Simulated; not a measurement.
Species: Bh6+. Configuration: [Rn] 5f14 6d0.5 7d0.5 (fractional occupations, a model configuration). Calculated with a radial shooting solver on a logarithmic mesh with Libxc functionals: Dirac Kohn-Sham, exchange-only LDA, spin-unpolarised, spherical densities, finite nucleus; open shells are shared between the two j in proportion to 2j + 1; Fermi nuclear charge, rms radius 5.97 fm (estimated from 0.836 A^(1/3) + 0.57 fm).

Radial electron density D(r) = 4 pi r^2 rho(r):

```
   r/bohr * D(r) (the largest magnitude, 214, reaches the edge; | marks zero)
0.0005501 |      *
0.0006456 |        *
0.0007576 |         *
0.0008891 |           *
 0.001043 |              *
 0.001215 |                *
 0.001425 |                   *
 0.001673 |                       *
 0.001963 |                          *
 0.002303 |                              *
 0.002703 |                                  *
 0.003172 |                                     *
 0.003723 |                                         *
 0.004368 |                                            *
 0.005126 |                                              *
 0.005968 |                                              *
 0.007004 |                                              *
 0.008219 |                                             *
 0.009645 |                                           *
  0.01132 |                                         *
  0.01328 |                                        *
  0.01559 |                                        *
  0.01829 |                                         *
  0.02146 |                                             *
  0.02519 |                                                  *
  0.02956 |                                                     *
  0.03441 |                                                      *
  0.04038 |                                                    *
  0.04739 |                                                *
  0.05561 |                                             *
  0.06526 |                                             *
  0.07659 |                                                  *
  0.08987 |                                                      *
   0.1055 |                                                     *
   0.1238 |                                              *
   0.1452 |                                       *
   0.1691 |                                     *
   0.1984 |                                        *
   0.2329 |                                          *
   0.2733 |                                     *
   0.3207 |                          *
   0.3763 |                  *
   0.4416 |                *
   0.5182 |                *
   0.6081 |               *
   0.7137 |            *
   0.8375 |         *
    0.975 |      *
    1.144 |    *
    1.343 |  *
    1.576 | *
    1.849 |*
     2.17 *
    2.546 *
    2.988 *
    3.507 *
    4.115 *
    4.791 *
    5.622 *
    6.597 *
    7.742 *
```

D(r) has 5 maxima, at r = 0.00636, 0.0333, 0.0951, 0.227, 0.522 bohr, and minima at 0.0145, 0.0583, 0.165, 0.456 bohr, inside which lie 2.20, 10.62, 30.31, 63.68 electrons.

The run behind this took 0.25 s (wall time) on one thread (processor not recorded).
